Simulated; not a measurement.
Cr13+, configuration [He] 2s2 2p(1/2: 1, 3/2: 4) 3s2 (not the ground configuration).

Calculated with a radial shooting solver on a logarithmic mesh with Libxc functionals: Dirac Kohn-Sham, PBE, spin-unpolarised, spherical densities, finite nucleus; Fermi nuclear charge, rms radius 3.6452 fm.

Energy parts (hartree):
total: -956.27211
kinetic: 968.37611
electron-nucleus: -2103.18800
Hartree: 214.55104
exchange-correlation: -36.01126

Orbitals (lengths in bohr, moments of r in powers of bohr):
orbital,occ.,eigenvalue (hartree),<1/r>,<r^4>,<r^2>
1s1/2,2,-232.9758,23.90,0.00007536,0.005417
2s1/2,2,-39.48474,5.212,0.01576,0.09578
2p1/2,1,-36.11120,5.153,0.01145,0.07578
2p3/2,4,-35.76962,5.077,0.01185,0.07726
3s1/2,2,-14.03041,1.974,0.5520,0.6132

The highest occupied level is 3s1/2 at -381.79 eV. The electron density at the nucleus is 1.158e+04 e/bohr^3. The density falls to 0.001 e/bohr^3 at r = 1.63 bohr.

The run behind this took 0.07 s of wall time on one thread (processor not recorded).
